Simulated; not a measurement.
The numbers below are computed, except where a source is named.
All-electron atom: Eu24+ in [Kr] 4d3 (the NIST ground configuration). Level of theory: Dirac Kohn-Sham, PBE, spin-unpolarised, spherical densities, point nucleus; open shells are shared between the two j in proportion to 2j + 1 (a radial shooting solver on a logarithmic mesh with Libxc functionals).

Radial electron density D(r) = 4 pi r^2 rho(r):

r (bohr),D(r) (e/bohr)
0.002403,15.60
0.002709,18.58
0.003055,22.01
0.003472,26.20
0.003914,30.67
0.004413,35.64
0.005016,41.47
0.005656,47.35
0.006377,53.53
0.007247,60.27
0.008171,66.48
0.009213,72.32
0.01047,77.78
0.01181,81.85
0.01331,84.62
0.01513,85.91
0.01706,85.53
0.01923,83.80
0.02186,80.99
0.02465,78.22
0.02779,76.23
0.03158,76.04
0.03561,78.41
0.04015,83.48
0.04527,90.74
0.05145,99.42
0.05801,106.4
0.06541,110.2
0.07434,109.2
0.08382,103.4
0.0945,94.73
0.1074,85.72
0.1211,80.97
0.1365,81.72
0.1552,87.55
0.175,93.84
0.1973,95.87
0.2242,89.41
0.2528,75.43
0.285,57.90
0.324,41.68
0.3653,32.98
0.4118,30.59
0.4681,31.06
0.5278,29.95
0.595,25.31
0.6709,18.10
0.7625,10.34
0.8597,4.990
0.9694,1.953
1.102,0.5580
1.242,0.1327
1.401,0.02384
1.592,0.002718
1.795,0.0002492

D(r) has 4 maxima, at r = 0.0156, 0.0681, 0.193, 0.476 bohr, and minima at 0.0299, 0.126, 0.415 bohr, inside which lie 2.00, 11.07, 29.44 electrons.

Run time: the calculation behind this took 0.1 s of wall time on one thread (processor not recorded).
